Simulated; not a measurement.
The same path of CH5BO + FH (10 atoms, charge 0, multiplicity 1) was run twice with different band settings. Lost on the way: B1–H2, F9–H10. Made: B1–F9, H2–H10.

The calculation used RKS PBE-D4/6-31G* in the program.

Relaxed end points:

```xyz
10
Properties=species:S:1:pos:R:3
B 0.002 -0.286 -0.152
H -0.070 -0.504 1.058
C 1.384 -0.084 -0.854
H 2.086 -0.902 -0.608
H 1.306 0.002 -1.950
H 1.843 0.843 -0.463
O -1.154 -0.289 -0.877
H -1.939 -0.415 -0.310
F 0.093 2.048 1.229
H 0.116 1.143 1.519
```

```xyz
10
Properties=species:S:1:pos:R:3
B -0.285 0.264 -0.560
H 0.792 1.047 3.243
C 1.169 -0.136 -1.030
H 1.210 -1.003 -1.711
H 1.652 0.717 -1.540
H 1.802 -0.363 -0.153
O -1.451 -0.337 -0.952
H -1.269 -1.065 -1.574
F -0.439 1.287 0.307
H 0.487 1.144 2.563
```

Common settings: movable images 5; climbing image yes; spring 5.0 eV/Å²; optimiser quadratic models (default); start path through a guess of the saddle point; iteration limit 60; end points relaxed.

| run | force threshold |
| --- | --- |
| 1 | 0.05 eV/Å |
| 2 | 0.2 eV/Å |

(1) What does each run give, and how far can it be trusted?

Results:

(1) Run 1: converged after 22 iterations, highest image 0.042 eV above the first end. A vibrational analysis at the climbing image gives one clearly imaginary mode, 128i cm⁻¹: a first-order saddle point.
Run 2: converged after 17 iterations, highest image 0.042 eV above the first end. The threshold of 0.2 eV/Å is loose, so the images may lie well off the minimum-energy path. Another band between the same ends (5 images) ends at a top of the same energy, where a vibrational analysis finds 1 clearly imaginary mode.
The orbitals stay closed-shell, which can raise the energy where a bond breaks towards radicals; this wasn't checked here.

Wall-clock times: PBE-D4/6-31G* relaxation (2 runs, 10 atoms), 32 to 52 s each; PBE-D4/6-31G* vibrational analysis, 63 s; PBE-D4/6-31G* path search (2 runs, 10 atoms), 2.6 to 3.3 min each. They ran on one thread of Arm Neoverse V2. Launch command: `dft run input.yaml --threads 1 --pin off --max-ram 2048MiB --backend cpu --events-out ev --progress --plain --runs-dir out`. The times give a sense of scale, and aren't a controlled comparison. The hosts were shared with other jobs. The program was a development build.
